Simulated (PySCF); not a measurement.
C$_{2}$H$_{3}$O, doublet, at a GFN2-xTB geometry; M062X/6-31G, IEF-PCM(methanol) in PySCF.

The PySCF input:
```python
from pyscf import gto, scf, dft, solvent

mol = gto.M(
    atom='''
O     1.100602    0.246238   -0.401638
C     0.040807    0.357824    0.205885
H    -0.136440    1.236323    0.851899
C    -1.013430   -0.577298    0.147867
H    -1.923061   -0.430955    0.701326
H    -0.909579   -1.458429   -0.462633
''',
    basis='6-31g',
    charge=0,
    spin=1,
    verbose=4,
)

mf = dft.UKS(mol)
mf.xc = 'm062x'
mf = mf.PCM()
mf.with_solvent.method = 'IEF-PCM'
mf.with_solvent.eps = 32.613
mf.with_solvent.vdw_scale = 1.0
mf.kernel()
```

**Question.** What does PySCF print? Leave out banner, timings and long lists.

**Answer.** 
```
PySCF version 2.14.0

[INPUT] verbose = 4
[INPUT] num. atoms = 6
[INPUT] num. electrons = 23
[INPUT] charge = 0
[INPUT] spin (= nelec alpha-beta = 2S) = 1
[INPUT] symmetry False subgroup None
[INPUT] Mole.unit = angstrom
[INPUT] Symbol           X                Y                Z      unit          X                Y                Z       unit  Magmom
[INPUT]  1 O      1.100602000000   0.246238000000  -0.401638000000 AA    2.079836352149   0.465322381461  -0.758985821218 Bohr   0.0
[INPUT]  2 C      0.040807000000   0.357824000000   0.205885000000 AA    0.077114053965   0.676189360796   0.389066263156 Bohr   0.0
[INPUT]  3 H     -0.136440000000   1.236323000000   0.851899000000 AA   -0.257834232436   2.336311871501   1.609855795791 Bohr   0.0
[INPUT]  4 C     -1.013430000000  -0.577298000000   0.147867000000 AA   -1.915105146418  -1.090935112259   0.279428132861 Bohr   0.0
[INPUT]  5 H     -1.923061000000  -0.430955000000   0.701326000000 AA   -3.634058610832  -0.814386922012   1.325314064037 Bohr   0.0
[INPUT]  6 H     -0.909579000000  -1.458429000000  -0.462633000000 AA   -1.718855198656  -2.756031382123  -0.874249666186 Bohr   0.0

nuclear repulsion = 63.9532558767101
number of shells = 21
number of NR pGTOs = 78
number of NR cGTOs = 33
basis = 6-31g
ecp = {}

******** <class 'pyscf.solvent._attach_solvent.PCMUKS'> ********
method = PCMUKS
initial guess = minao
damping factor = 0
level_shift factor = 0
DIIS = <class 'pyscf.scf.diis.CDIIS'>
diis_start_cycle = 1
diis_space = 8
diis_damp = 0
SCF conv_tol = 1e-09
SCF conv_tol_grad = None
SCF max_cycles = 50
direct_scf = True
direct_scf_tol = 1e-13
number electrons alpha = 12  beta = 11
XC library pyscf.dft.libxc version 7.1.2
    S. Lehtola, C. Steigemann, M. J. T. Oliveira, and M. A. L. Marques,  SoftwareX 7, 1–5 (2018)
XC functionals = m062x
    Y. Zhao and D. G. Truhlar,  Theor. Chem. Acc. 120, 215 (2008)
    Y. Zhao and D. G. Truhlar,  Theor. Chem. Acc. 120, 215 (2008)
radial grids:
    Treutler-Ahlrichs [JCP 102, 346 (1995); DOI:10.1063/1.469408] (M4) radial grids

becke partition: Becke, JCP 88, 2547 (1988); DOI:10.1063/1.454033
pruning grids: <function nwchem_prune>
grids dens level: 3
symmetrized grids: False
atomic radii adjust function: <function treutler_atomic_radii_adjust>
small_rho_cutoff = 0
******** <class 'pyscf.solvent.pcm.PCM'> (In testing) ********

WARN: PCM is an experimental feature. It is still in testing.
Features and APIs may be changed in the future.

lebedev_order = 29 (302 grids per sphere)
eps = 32.613
frozen = False
Set gradient conv threshold to 3.16228e-05
tot grids = 71744
PCM E_diel = -0.000918357270461036
Solvent Energy = -0.000918357270461036
init E= -153.411304618151

PCM E_diel = -0.0506066373703764
Solvent Energy = -0.0506066373703764
cycle= 1 E= -152.959457071543  delta_E= 0.452  |g|= 0.476  |ddm|= 1.62
PCM E_diel = -0.0048244710238277
Solvent Energy = -0.0048244710238277
cycle= 2 E= -152.869202676038  delta_E= 0.0903  |g|= 0.707  |ddm|= 0.934
PCM E_diel = -0.0221200154688167
Solvent Energy = -0.0221200154688167
cycle= 3 E= -153.060113619125  delta_E= -0.191  |g|= 0.0229  |ddm|= 0.583
PCM E_diel = -0.0207769631819872
Solvent Energy = -0.0207769631819872
cycle= 4 E= -153.061105428259  delta_E= -0.000992  |g|= 0.0149  |ddm|= 0.0578
PCM E_diel = -0.0205377355790014
Solvent Energy = -0.0205377355790014
cycle= 5 E= -153.061365688658  delta_E= -0.00026  |g|= 0.00695  |ddm|= 0.0264
PCM E_diel = -0.0202337134143009
Solvent Energy = -0.0202337134143009
cycle= 6 E= -153.061448408073  delta_E= -8.27e-05  |g|= 0.00208  |ddm|= 0.0162
PCM E_diel = -0.0201444161479671
Solvent Energy = -0.0201444161479671
cycle= 7 E= -153.061460030238  delta_E= -1.16e-05  |g|= 0.001  |ddm|= 0.00611
PCM E_diel = -0.0201198369120264
Solvent Energy = -0.0201198369120264
cycle= 8 E= -153.061462074988  delta_E= -2.04e-06  |g|= 0.000373  |ddm|= 0.00231
PCM E_diel = -0.0201179108482856
Solvent Energy = -0.0201179108482856
cycle= 9 E= -153.061462683223  delta_E= -6.08e-07  |g|= 0.000112  |ddm|= 0.00184
PCM E_diel = -0.0201186526684851
Solvent Energy = -0.0201186526684851
cycle= 10 E= -153.061462721278  delta_E= -3.81e-08  |g|= 1.49e-05  |ddm|= 0.00053
PCM E_diel = -0.0201183636112496
Solvent Energy = -0.0201183636112496
cycle= 11 E= -153.061462721639  delta_E= -3.61e-10  |g|= 2.93e-06  |ddm|= 4.45e-05
PCM E_diel = -0.0201182866852447
Solvent Energy = -0.0201182866852447
Extra cycle  E= -153.061462721651  delta_E= -1.23e-11  |g|= 1.4e-06  |ddm|= 6.72e-06
converged SCF energy = -153.061462721651  <S^2> = 0.7684124  2S+1 = 2.0183284
```
